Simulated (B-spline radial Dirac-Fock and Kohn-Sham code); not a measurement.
Model: relaxed Dirac-Fock hole states (ΔSCF) with Breit and QED corrections and a finite nucleus. Program: a radial finite-basis atomic code. Free neutral atoms.

Question: Order these X-ray lines by photon energy, lowest first.
A. Fm Mγ
B. Pm Lη
C. W Lβ7
D. Tl Lℓ
E. Er Lβ2
F. Ce Lα2

Answer: A (4410.3 eV), F (4821.1 eV), B (5360.6 eV), E (8180.9 eV), D (8944.2 eV), C (10123.8 eV).

Values without a named source are computed, but for edge energies of neutral atoms, which are taken from tables.
